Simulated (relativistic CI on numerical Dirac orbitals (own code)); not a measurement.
## Line list: Electric-dipole lines, Db³²⁺

Calculated at this level of theory: Dirac-Coulomb-Breit CI, orbitals from a KLI potential per configuration, a model potential for QED, unscaled Slater integrals (own radial code, finite nucleus).

Configuration list (outside the closed core [Kr] 4d10 4f14): 5s²5p⁶5d⁵, 5s²5p⁶5d⁴5f, 5s²5p⁵5d⁶, 5s²5p⁶5d⁴6s, 5s²5p⁶5d⁴5g, 5s²5p⁵5d⁵5f, 5s5p⁶5d⁶, 5s²5p⁶5d³5f6s, 5s²5p⁶5d⁴6p, 5s²5p⁵5d⁵5g, 5s5p⁶5d⁵5f, 5s²5p⁶5d³6s6p, 5s²5p⁶5d⁴6d, 5s²5p⁶5d⁴7s, 5s²5p⁶5d³6s², 5s²5p⁶5d²5f6s², 5s²5p⁶5d²5g6s², 5s²5p⁵5d³5f6s², 5p⁶5d⁷, 5p⁵5d⁸, 5p⁵5d⁷5f. Double excitations out of closed p, d and f shells are left out; levels of such configurations are missing from the list, as are those of other unlisted configurations, and high levels can miss mixing partners. These lack a partner that the ground configuration has and come out too high: 5s²5p⁵5d⁵5g.

```tsv
λ vac (Å)	Lower	Upper	A (s⁻¹)	gf	Branching (%)
53.273	5s²5p⁶5d⁵ ²H11/2 [4]	5s²5p⁶5d⁴5f ²H°11/2 [361]	1.13e+12	5.78e+00	19.1
53.341	5s²5p⁶5d⁵ ⁴G7/2 [3]	5s²5p⁶5d⁴5f ²G°9/2 [357]	2.42e+12	1.03e+01	39.4
53.449	5s²5p⁶5d⁵ ⁶S5/2 [2]	5s²5p⁶5d⁴5f ⁴D°7/2 [325]	1.90e+12	6.53e+00	48.4
53.485	5s²5p⁶5d⁵ ²H11/2 [4]	5s²5p⁶5d⁴5f ²I°13/2 [356]	5.76e+12	3.46e+01	99.9
53.506	5s²5p⁶5d⁵ ²D5/2 [7]	5s²5p⁶5d⁴5f ²F°7/2 [371]	2.87e+12	9.84e+00	61.0
53.566	5s²5p⁶5d⁵ ²F7/2 [9]	5s²5p⁶5d⁴5f ²G°9/2 [376]	5.76e+12	2.48e+01	92.7
53.614	5s²5p⁶5d⁵ ²G9/2 [6]	5s²5p⁶5d⁴5f ²H°11/2 [361]	4.79e+12	2.48e+01	80.9
53.643	5s²5p⁶5d⁵ ²D5/2 [1]	5s²5p⁶5d⁴5f ²F°5/2 [196]	5.09e+12	1.32e+01	99.4
53.681	5s²5p⁶5d⁵ ⁴G7/2 [3]	5s²5p⁶5d⁴5f ²F°7/2 [343]	2.58e+12	8.92e+00	53.3
53.742	5s²5p⁶5d⁵ ⁶S5/2 [2]	5s²5p⁶5d⁴5f ²F°5/2 [318]	1.81e+12	4.70e+00	54.4
53.805	5s²5p⁶5d⁵ ²D5/2 [7]	5s²5p⁶5d⁴5f ²D°5/2 [363]	2.28e+12	5.94e+00	57.8
53.823	5s²5p⁶5d⁵ ²D5/2 [1]	5s²5p⁶5d⁴5f ⁴D°7/2 [191]	4.47e+12	1.55e+01	97.9
53.827	5s²5p⁶5d⁵ ²G9/2 [6]	5s²5p⁶5d⁴5f ²G°9/2 [357]	3.20e+12	1.39e+01	52.2
53.906	5s²5p⁶5d⁵ ²D5/2 [1]	5s²5p⁶5d⁴5f ²D°3/2 [187]	5.17e+12	9.01e+00	99.8
54.063	5s²5p⁶5d⁵ ⁴D3/2 [5]	5s²5p⁶5d⁴5f ⁴D°5/2 [335]	2.62e+12	6.88e+00	72.9
54.120	5s²5p⁶5d⁵ ⁶S5/2 [2]	5s²5p⁶5d⁴5f ⁴D°5/2 [310]	2.66e+12	7.00e+00	63.5
54.333	5s²5p⁶5d⁵ ⁴G7/2 [3]	5s²5p⁶5d⁴5f ⁴F°9/2 [323]	2.75e+12	1.22e+01	59.3
54.364	5s²5p⁶5d⁵ ²H11/2 [4]	5s²5p⁶5d⁴5f ²H°11/2 [327]	4.39e+12	2.33e+01	86.2
54.480	5s²5p⁶5d⁵ ²H11/2 [4]	5s²5p⁶5d⁴5f ⁴F°9/2 [323]	1.12e+12	4.97e+00	24.1
54.670	5s²5p⁶5d⁵ ²D3/2 [10]	5s²5p⁶5d⁴5f ²D°3/2 [384]	3.77e+12	6.76e+00	88.3
```

Terms are leading LS components. Brackets give the number of a level in order of energy, since labels repeat. The list gives strong lines, with weight on those to low levels, without lines whose two gauges differ by over a factor of 2.5, among the lowest 400 of 10734 levels, so that lines to higher ones, which can be the strongest, are missing. Levels whose partners in the same complex of configurations lie outside the list can be far off, and so can their lines. Rates are taken at the computed energies, electric ones in the length gauge.

At this charge energies of transitions that change n are usually good to better than 1 %, and those within a shell (Δn = 0) to a few per cent. Terms inside the open d or f shell come out 10 to 20 % too wide with unscaled integrals.

LS names give the leading component of a level, which can be under half, so a name can repeat, a term be missing and a line seem to break the LS rules.

The run behind this needed 27 s of wall time on one thread of Arm Neoverse N1. The host was shared with other jobs, which can slow a run.
